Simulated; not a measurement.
Total energies of CH30Ge19, a nanocrystal cut from the lattice of germanium (1 of the caps CH3) from the program at PBE0-D4/def2-TZVP, gas phase (1 Eh = 27.2114 eV = 2625.5 kJ/mol). The reference geometry is relaxed at r2SCAN-D4/def2-SVP.

```xyz
50

Ge    2.030    3.585    0.205
Ge    1.535    1.944   -3.300
Ge    1.612    1.366    3.544
Ge    1.029   -0.247   -0.032
Ge    0.687   -2.415    3.273
Ge   -2.098    0.345    2.356
Ge    0.177   -4.107   -0.348
Ge   -1.679    2.521   -0.944
Ge   -2.612   -1.333   -1.211
Ge    0.581   -1.962   -3.582
Ge    1.649    3.606    2.604
Ge    0.687    1.959   -1.015
Ge    0.602    0.193   -4.702
Ge   -2.509    2.519    1.343
Ge    0.266   -0.227    2.284
Ge   -0.248   -1.900   -1.291
Ge   -0.259   -4.278    2.035
Ge   -3.422   -1.251    1.083
Ge   -3.013    0.877   -2.145
C     2.948   -0.707   -0.092
H     1.800    4.997   -0.374
H     3.513    3.229   -0.041
H     3.062    1.729   -3.219
H     1.303    3.321   -3.956
H     3.060    0.829    3.560
H     1.130    1.420    5.008
H     3.304   -0.718   -1.134
H     3.534    0.034    0.475
H     3.114   -1.702    0.349
H     2.219   -2.604    3.325
H     0.176   -2.439    4.729
H    -2.574    0.359    3.827
H     1.669   -4.427   -0.586
H    -0.643   -5.171   -1.109
H    -1.889    3.919   -1.572
H    -3.415   -2.388   -2.008
H     2.033   -2.487   -3.528
H    -0.238   -2.975   -4.410
H     2.779    4.413    3.281
H     0.321    4.320    2.914
H     1.449    0.079   -5.988
H    -0.829    0.575   -5.123
H    -1.875    3.654    2.171
H    -4.035    2.760    1.309
H    -1.778   -4.348    2.281
H     0.358   -5.592    2.563
H    -3.399   -2.647    1.737
H    -4.888   -0.765    1.064
H    -2.716    0.909   -3.657
H    -4.505    1.227   -1.952
```

```tsv
state	geometry	energy (Eh)
charge 0 singlet	reference	-39514.75679
charge 1 doublet	reference	-39514.46906
charge -1 doublet	reference	-39514.76740
free Ge atom (triplet)	–	-2076.65516
free C atom (triplet)	–	-37.80537
free H atom (doublet)	–	-0.50104
```

Single mean-field runs in def2-TZVP are fitted with def2-universal-jkfit.

(1) Work out the vertical ionisation energy to the doublet.

(2) Work out the vertical electron affinity, to the doublet.

(3) Give the fundamental gap IE − EA, the Mulliken electronegativity (IE + EA)/2 and the hardness (IE − EA)/2.

(4) What is the binding energy per atom against free atoms?

(1) E(charge 1 doublet) − E(charge 0 singlet) = -39514.46906 − (-39514.75679) = 0.28773 Eh = 7.83 eV. For comparison, −ε of the highest occupied level is 6.80 eV at this level, 1.03 eV less.

(2) E(charge 0 singlet) − E(charge -1 doublet) = -39514.75679 − (-39514.76740) = 0.01061 Eh = 0.29 eV. The basis lacks diffuse functions, which makes affinities too small.

(3) From the values in Eh: IE − EA = 0.28773 − 0.01061 = 0.27712 Eh = 7.54 eV; (IE + EA)/2 = 4.06 eV; (IE − EA)/2 = 3.77 eV. The HOMO–LUMO gap of the same run is 5.68 eV, 1.86 eV smaller than the fundamental gap.

(4) Atoms: 19 × (-2076.65516) + 1 × (-37.80537) + 30 × (-0.50104) = -39509.28461 Eh. Binding: -39509.28461 − (-39514.75679) = 5.47218 Eh = 148.91 eV, or 2.98 eV for each of 50 atoms (no zero-point energy, no counterpoise term).

At PBE0-D4/def2-TZVP the highest occupied level of the charge -1 doublet lies above zero (up to 0.68 eV). By energy differences its removal costs 0.29 eV (vertical, to the charge 0 singlet, at PBE0-D4/def2-TZVP); self-interaction error and the lack of diffuse functions both raise the level.

Run times: 3 timed runs behind this (PBE0-D4/def2-TZVP single point; inputs of 50 atoms) needed 20 s to 1.8 min of wall time each, on one NVIDIA H100 GPU, with 11 threads of AMD EPYC 7R13. Launch command: `dft run in.yaml --threads 11 --pin off --events-out ev --progress --plain --max-ram 174080MiB --backend cuda --devices 0, --max-vram 75GiB`. The hosts were shared, and the program was a development build.
